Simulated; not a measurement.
Reactions of BFH₇NSi₂ (`B[SiH2]N[SiH2]F`).

Computed with an electronic-structure code on PBE0-D4/def2-TZVP structures; ΔE is electronic, products minus reactants. CCSD(T)/CBS is the MP2 limit (def2-TZVPP, def2-QZVPP) plus CCSD(T) − MP2 in def2-TZVPP, frozen cores. This one scheme is used for every species, atoms too. Functionals use def2-TZVPP. No spin–orbit coupling; open shells (•) take unrestricted orbitals. Spin–orbit coupling would lower the free atoms: a little for B, F, Si. Each species was taken in one conformer, which may not be the lowest. Close contacts that the SMILES don't draw, and that count in the energies: F···B 1.87 Å in `B[SiH2]C(B)F`.

| reaction | PBE0-D4 (kJ/mol) | CCSD(T)/CBS(def2) (kJ/mol) |
| --- | --- | --- |
| `B[SiH2]N[SiH2]F` + `N=CF` → `BN=CF` + `F[SiH2]N[SiH3]` | -142 | -140 |
| `B[SiH2]N[SiH2]F` + H₂ → `F[SiH2]N[SiH3]` + BH₃ | -34 | -44 |
| `B[SiH2]N[SiH2]F` + `CCCO` → `BOCCC` + `F[SiH2]N[SiH3]` | -172 | -183 |
| `B[SiH2]N[SiH2]F` + H₂ → `B[SiH2]N[SiH3]` + H–F | 126 | 130 |
| `B[SiH2]N[SiH2]F` + `FC([SiH3])Cl` → `F[SiH2]C(F)Cl` + `B[SiH2]N[SiH3]` | 25 | 22 |
| `B[SiH2]N[SiH2]F` + `CNC(C)O` → `BNC(C)O` + `C[SiH2]N[SiH2]F` | -259 | -266 |
| `B[SiH2]N[SiH2]F` + `C=N` → `C=N[SiH2]F` + `B[SiH2]N` | 24 | 25 |
| `B[SiH2]N[SiH2]F` + `N=CF` → `F/C=N/[SiH2]F` + `B[SiH2]N` | 11 | 11 |
| `B[SiH2]N[SiH2]F` + `BC(F)C[SiH3]` → `B[SiH2]C(B)F` + `F[SiH2]NC[SiH3]` | 93 | 108 |
| `B[SiH2]N[SiH2]F` → B• + F• + 7 H• + N• + 2 Si• | 4009 | 4052 |

Largest T1 diagnostic: 0.015, for `BN=CF`.

Wall-clock times of runs on species here (2 to 14 atoms): PBE0-D4/def2-TZVPP single point (22 runs), 0.05 to 6.5 s each on 2 to 4 threads; CCSD(T)/def2-TZVPP single point (22 runs), 0.1 s to 6.1 min each on 2 to 4 threads, plus one NVIDIA H100 GPU for one of the runs. They ran on various AMD EPYC, Arm Neoverse and Intel Xeon processors (where recorded). Some hosts and some GPUs were shared, and the program was a development build.
